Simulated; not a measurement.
Results at the PBE0-D4/def2-TZVP geometry: HOMO energy (B3LYP/def2-TZVPP) -7.16 eV; size of the dipole moment (ωB97M-V/def2-TZVPP) 1.41 D; size of the dipole moment (PBE/def2-TZVPP) 1.49 D.

(1) Which molecule gave them?
A. `CCC[SiH2]O`
B. `F[Si]1(Br)CC1`
C. `NC(N)(F)SS`
D. `F/C(Br)=C\[SiH3]`

## Answers

(1) B. The others give `CCC[SiH2]O`: -7.79, 1.71, 1.68; `NC(N)(F)SS`: -6.72, 0.79, 0.98; `F/C(Br)=C\[SiH3]`: -7.42, 1.01, 0.88.

B3LYP here is the variant with VWN-RPA as its local correlation; programs differ in this.

Wall-clock times of runs on species here: PBE0-D4/def2-TZVP vibrational analysis (2 runs), 2.6 min each. They ran on 4 threads of Intel Xeon 6975P-C (where recorded). Some shared hosts; development build.
